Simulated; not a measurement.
Calculated with an electronic-structure code (gas phase, PBE0-D4/def2-TZVP geometries, no zero-point term in ΔE). CBS: MP2 limit from def2 TZ/QZ plus the TZ coupled-cluster correction, frozen cores. DFT in def2-TZVPP. B3LYP here is the variant with VWN-RPA as its local correlation; programs differ in this. Each species was taken in one conformer, which may not be the lowest.

`C=CC(=C)[SiH3]` + `[SiH3]C1=CN1` → `[SiH3]C1=CN1[SiH3]` + `C=CC=C`  (ligand exchange at the Si–C bond)

`C=CC(=C)[SiH3]`:

```xyz
13

C    -1.031    1.234    1.263
C    -0.598   -0.020    1.142
C     0.155   -0.545    0.009
C     0.539   -1.828   -0.007
Si    0.601    0.554   -1.441
H    -1.586    1.557    2.135
H    -0.848    1.983    0.499
H    -0.811   -0.730    1.941
H     1.100   -2.253   -0.832
H     0.301   -2.499    0.816
H     1.354   -0.263   -2.427
H    -0.618    1.108   -2.091
H     1.443    1.701   -1.007
```

`[SiH3]C1=CN1`:

Cartesian coordinates in Å:
```
Si 1.258 0.445 -0.658
C -0.217 -0.141 0.251
C -0.941 -0.747 1.115
N -1.711 0.270 0.412
H 1.060 0.208 -2.111
H 2.445 -0.306 -0.180
H 1.434 1.900 -0.425
H -1.088 -1.437 1.928
H -2.240 -0.191 -0.333
```

`[SiH3]C1=CN1[SiH3]`:

Z-matrix (Å, degrees):
```
Si
C 1 1.822
H 1 1.485 2 109.4
H 1 1.485 2 109.6 3 119.3
H 1 1.484 2 108.2 3 -120.1
C 2 1.282 1 164.7 3 138.3
N 2 1.611 1 136.7 3 -66.5
H 6 1.079 2 150.6 1 -16.2
Si 7 1.748 2 118.4 1 78.1
H 9 1.495 7 112.5 2 25.7
H 9 1.488 7 108.4 2 146.8
H 9 1.484 7 107.9 2 -94.8
```

`C=CC=C`:

Cartesian coordinates in Å:
```
C 1.329 -0.651 -1.092
C 0.153 -0.173 -0.687
C -0.153 0.173 0.687
C -1.329 0.650 1.092
H 2.142 -0.810 -0.391
H 1.516 -0.896 -2.130
H -0.644 -0.023 -1.412
H 0.644 0.024 1.412
H -2.142 0.810 0.391
H -1.516 0.897 2.130
```

```
             level  ΔE (kJ/mol)  difference from CCSD(T)/CBS
            PBE-D4        -26.9                          1.7
         r2SCAN-D4        -31.5                         -2.9
          B3LYP-D4        -34.3                         -5.7
           ωB97X-V        -26.4                          2.2
               PBE        -28.1                          0.5
            r2SCAN        -31.7                         -3.1
             B3LYP        -36.4                         -7.8
     HF/def2-TZVPP        -37.7                         -9.1
    MP2/def2-TZVPP        -30.6                         -2.0
SCS-MP2/def2-TZVPP        -31.3                         -2.7
CCSD(T)/def2-TZVPP        -27.5                          1.1
     HF/def2-QZVPP        -38.8                        -10.2
    MP2/def2-QZVPP        -31.6                         -3.0
SCS-MP2/def2-QZVPP        -32.2                         -3.6
      HF/CBS(def2)        -38.9                        -10.3
    CCSD/CBS(def2)        -28.6                          0.0
       CCSD(T)/CBS        -28.6                            0
```

Largest T1 diagnostic among the species: 0.014.

In def2-TZVPP, CCSD(T) changes the Hartree–Fock value by +10.2 kJ/mol (the triples alone add +0.0 kJ/mol) and MP2 changes it by +7.0 kJ/mol.

CCSD(T)/CBS has its own doubt, a few kJ/mol and more with outer-core shells, so smaller differences from it don't rank the levels.

Wall-clock times of runs on species here (9 to 13 atoms): PBE-D4/def2-TZVPP single point (4 runs), 2.4 to 3 s each; B3LYP-D4/def2-TZVPP single point (4 runs), 4.1 to 5.5 s each; r2SCAN-D4/def2-TZVPP single point (4 runs), 3.5 to 5.5 s each; MP2/def2-QZVPP single point (4 runs), 23 to 28 s each; PBE0-D4/def2-TZVP relaxation (4 runs), 16 to 45 s each; PBE0-D4/def2-TZVP vibrational analysis (3 runs), 2.1 to 2.7 min each. They ran on 2 to 4 threads of Arm Neoverse V1 or Arm Neoverse V2 (where recorded). Some hosts were shared, and the program was a development build.
